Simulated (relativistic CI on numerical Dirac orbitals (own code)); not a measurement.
Computed by Dirac-Coulomb-Breit CI, KLI orbitals optimised for each configuration, a model potential for QED, unscaled Slater integrals (own radial code, finite nucleus).

The strongest absorption lines from the ground level of an ion, among the configurations computed and to levels below about 120 eV (vacuum wavelength in nm, gf): 10.986 (0.32), 11.257 (0.16), 11.317 (0.06), 11.418 (0.086), 11.441 (0.11), 11.472 (0.12), 11.794 (0.18), 11.993 (0.064).

Problem. Which ion is it?
A. Pa19+
B. Pa17+
C. Ac15+
D. Fr13+

Solution. B. Pa17+ has 74 electrons and the ground level 5s²5p⁶5d⁶ ⁵D4; the strongest line goes to 5s²5p⁶5d⁵5f ³I°5. The pattern of lines fixes the number of electrons, and along that sequence the line energies rise steadily with the charge (about as its square where n changes within one kind of shell, about linearly where n is kept but much faster in heavy ions where fine structure, which grows about as Z⁴, sets the gap, and irregularly where shells cross), which fixes Z. Configurations outside the model, such as inner-shell arrays, can give stronger lines. At this charge energies of transitions that change n are usually good to better than 1 %, and those within a shell (Δn = 0) to a few per cent. Terms inside the open d or f shell come out 10 to 20 % too wide with unscaled integrals.

LS names give the leading component of a level, which can be under half, so a name can repeat, a term be missing and a line seem to break the LS rules.

The calculation behind this took 4.3 s on one thread (processor not recorded).
